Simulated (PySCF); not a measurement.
A GIAO shielding run with PySCF (density fitting, non-relativistic, gas phase) on SMILES C1[CH]([AlH2-][NH3+])C1, C3H10AlN:

```
$ OMP_NUM_THREADS=1 python probes_run.py task.json out

{"job": {"kind": "nmr", "xc": "mPW1PW91", "basis": "pcSseg-1", "pop": false}, "charge": 0, "multiplicity": 1}
N      2.201140     0.292020    -0.184454
Al     0.652471     0.428917     1.186860
C     -0.665842    -0.691491     0.246882
C     -2.092500    -0.219272     0.072254
C     -1.182305    -0.237155    -1.108959
H      2.566576    -0.659636    -0.241233
H      1.839946     0.532381    -1.109355
H      2.986243     0.913104     0.014565
H      1.394076    -0.132577     2.498250
H      0.353743     2.008615     1.083774
H     -0.583642    -1.783760     0.333664
H     -2.897161    -0.960261     0.107757
H     -2.375694     0.753821     0.488325
H     -0.849165     0.728308    -1.511496
H     -1.363604    -0.989982    -1.883520
```

Hardware: 1 thread of an Arm Neoverse V1, shared host. The job also computes ring-centre shieldings.

Question: How large is the calculation?

Answer: 48 electrons, 142 basis functions and 754 auxiliary functions.

Question: How long does it take, and how much memory does it need?

Answer: 12 s of wall time, with 12 SCF cycles and 4 response iterations; peak memory 0.74 GiB. Times on a shared host scatter by some tens of per cent.

Question: And these other runs on the same molecule and hardware: GIAO shielding at B97-2/pcSseg-1; GIAO shielding at BHandHLYP/pcSseg-1; GIAO shielding at CAM-B3LYP/pcSseg-1; GIAO shielding at LC-wPBE/pcSseg-1; GIAO shielding at PBE0/6-31G; GIAO shielding at PBE0/STO-3G?

Answer: B97-2/pcSseg-1: 142 functions, 12 s; BHandHLYP/pcSseg-1: 142 functions, 12 s; CAM-B3LYP/pcSseg-1: 142 functions, 17 s; LC-wPBE/pcSseg-1: 142 functions, 23 s; PBE0/6-31G: 69 functions, 6.7 s; PBE0/STO-3G: 39 functions, 3.5 s.
